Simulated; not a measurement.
Reactions of C$_{2}$H$_{7}$BO$_{2}$ (`CBOCO`).

Gas-phase electronic energies from the program, PBE0-D4/def2-TZVP geometries. CCSD(T)/CBS adds triple-zeta CCSD(T) − MP2 to the extrapolated MP2 energy (def2 sets, frozen cores). This one scheme is used for every species. DFT in def2-TZVPP. B3LYP here is the variant with VWN-RPA as its local correlation; programs differ in this. For Ge outer-core shells are correlated without core-valence functions, which leaves a few kJ/mol of doubt a bond. Scalar relativity is left out up to krypton. Each species was taken in one conformer, which may not be the lowest.

```json
{"reaction": "`CBOCO` + `BCCBO` → `CBCBO` + `BCOCO`", "CCSD/CBS(def2) (kcal/mol)": "36.6", "r2SCAN-D4 (kcal/mol)": "34.5", "ωB97X-V (kcal/mol)": "35.0", "B3LYP-D4 (kcal/mol)": "35.3"}
{"reaction": "`CBOCO` + HCl → `CBCl` + `OCO`", "CCSD/CBS(def2) (kcal/mol)": "9.7", "r2SCAN-D4 (kcal/mol)": "9.0", "ωB97X-V (kcal/mol)": "9.5", "B3LYP-D4 (kcal/mol)": "10.1"}
{"reaction": "`CBOCO` + H₂S → `CBS` + `OCO`", "CCSD/CBS(def2) (kcal/mol)": "11.2", "r2SCAN-D4 (kcal/mol)": "9.9", "ωB97X-V (kcal/mol)": "11.1", "B3LYP-D4 (kcal/mol)": "11.4"}
{"reaction": "`CBOCO` + `[CH3][GeH2][C]#N` → `C[BH][GeH2][CH3]` + `N#COCO`", "CCSD/CBS(def2) (kcal/mol)": "66.9", "r2SCAN-D4 (kcal/mol)": "61.6", "ωB97X-V (kcal/mol)": "64.1", "B3LYP-D4 (kcal/mol)": "63.3"}
```

Problem. Give the CCSD(T)/CBS values in the same order. (An estimate is asked.)

Solution. The program gave: 36.4, 9.7, 10.7, 66.5 kcal/mol.

Largest T1 diagnostic: 0.014, for `N#COCO`.

Wall times of runs on species here (2 to 13 atoms): PBE0-D4/def2-TZVPP single point (12 runs), 0.2 to 4.7 s each; r2SCAN-D4/def2-TZVPP single point (12 runs), 0.45 to 6 s each; PBE0-D4/def2-TZVP relaxation (12 runs), 0.6 to 78 s each; CCSD(T)/def2-TZVPP single point (12 runs), 0.25 s to 4.6 min each. They ran on 2 to 4 threads of various AMD EPYC and Arm Neoverse processors (where recorded). Some hosts were shared, and the program was a development build.
